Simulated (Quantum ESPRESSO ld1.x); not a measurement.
Species: Th II. Configuration: [Hg] 6p4 6d3 7s2 (not the ground configuration). All-electron calculation, non-relativistic Kohn-Sham, LDA (Slater exchange, VWN5 correlation), spin-polarised, spherical densities, point nucleus; open shells are filled with parallel spins first; relativity is left out, which matters for an element this heavy. Program: ld1.x of Quantum ESPRESSO 7.5.

X-ray form factor f0, the Fourier transform of the density (f0(0) = 89):

| sin(theta)/lambda (1/angstrom) | f0 (electrons) |
|---|---|
| 0.05 | 87.279 |
| 0.1 | 83.219 |
| 0.15 | 78.598 |
| 0.2 | 74.217 |
| 0.25 | 70.166 |
| 0.3 | 66.407 |
| 0.4 | 59.671 |
| 0.5 | 53.769 |
| 0.6 | 48.531 |
| 0.8 | 39.993 |
| 1 | 33.667 |
| 1.25 | 27.514 |
| 1.5 | 22.553 |
| 2 | 16.160 |

Run time: the run behind this needed 1.8 s (wall time) on one thread (processor not recorded).
